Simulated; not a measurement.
Reaction (cleavage of the Si–Al bond): `[CH3][Al]([SiH3])[Br]` + `CCN` → `CCN[SiH3]` + `[CH3][AlH][Br]`

Gas-phase electronic energies from the program, PBE0-D4/def2-TZVP geometries. CCSD(T)/CBS adds triple-zeta CCSD(T) − MP2 to the extrapolated MP2 energy (def2 sets, frozen cores). Functionals use def2-TZVPP. For Br outer-core shells are correlated without core-valence functions, which leaves a few kJ/mol of doubt a bond. Scalar relativity is left out up to krypton. Each species was taken in one conformer, which may not be the lowest.

Question: Is it downhill or uphill in electronic energy at CCSD(T)/CBS, and by how much? (Estimate.)

Answer: the program gave: Downhill: ΔE = -8.6 kcal/mol.

Question: What do these levels give: r2SCAN-D4, PBE0-D4, r2SCAN, HF/def2-TZVPP, SCS-MP2/def2-TZVPP, MP2/CBS(def2)? (Best estimate.)

Answer: The calculation gave: r2SCAN-D4 -7.4, PBE0-D4 -5.5, r2SCAN -7.3, HF/def2-TZVPP -12.3, SCS-MP2/def2-TZVPP -11.1, MP2/CBS(def2) -10.9 kcal/mol.

Largest T1 diagnostic among the species: 0.010.

From PBE to PBE0 (25 % exact exchange), in def2-TZVPP and without D4, ΔE moves by −1.5 kcal/mol. In def2-TZVPP, CCSD(T) changes the Hartree–Fock value by +3.9 kcal/mol (the triples alone add +0.5 kcal/mol) and MP2 changes it by +1.6 kcal/mol.

Wall times of runs on species here (7 to 13 atoms): PBE0-D4/def2-TZVPP single point (4 runs), 1.2 to 10 s each on 2 to 4 threads; CCSD(T)/def2-TZVPP single point (4 runs), 3.7 s to 4.1 min each on 2 to 4 threads, plus one NVIDIA H100 GPU for one of the runs. They ran on various AMD EPYC and Arm Neoverse processors (where recorded). Some hosts and some GPUs were shared, and the program was a development build.
